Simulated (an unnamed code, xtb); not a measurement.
One start relaxed at several levels (xtb for GFN2-xTB, else the unnamed code in def2-TZVP with def2 ECPs; the unnamed code runs restricted): [WF4(OH)]+, start shape: trigonal bipyramidal, trans F/O.

```xyz
7

W     -0.1228    -0.2562    -0.2727
F      1.4168    -1.1941    -0.0717
F     -1.5681    -0.6531     0.7521
F     -0.2186     1.0795    -1.4988
F     -0.6773    -1.4317    -1.5101
O      0.4299     0.9153     0.9604
H      0.7402     1.5400     1.6408
```
Charge +1, spin multiplicity 1.

Bonds are judged by distance (1.2 times the sum of covalent radii, 1.32 for bridging hydrogen, 1.5 where pieces are held stiffly; atoms across a flat four-ring of two O, N, S or halogen bridges, and doubly bridged s-block atoms, are not joined).

```tsv
level	first stationary point	lowering from it (kcal/mol)	final structure	point group	F–W bonds (Å)	O–W bonds (Å)	O–H bonds (Å)	lowest mode (cm⁻¹)	rough cost (core-s, shared machine)
GFN2-xTB	minimum	0.0	same bonds, trigonal bipyramidal, trans F/O	C3v	1.793 to 1.815	1.788	0.976	84	-
PBE	minimum	0.0	same bonds, trigonal bipyramidal, trans F/O	C3v	1.812 to 1.836	1.817	0.979	109	300
PBE0	minimum	0.0	same bonds, trigonal bipyramidal, trans F/O	C3v	?	?	?	?	400
```

Question: Estimate the withheld PBE0 entries.

Answer: 
- PBE0, F–W bonds (Å): 1.790 to 1.814
- PBE0, O–W bonds (Å): 1.793
- PBE0, O–H bonds (Å): 0.969
- PBE0, lowest mode (cm⁻¹): 113

Spin–orbit coupling is left out, which matters for heavy atoms.
GFN2-xTB: Another start of this set ends 2.85 kcal/mol lower at this level (distorted trigonal bipyramidal, trans F/F; that end against this one: sorted bond angles differing by up to 60°; C2v).
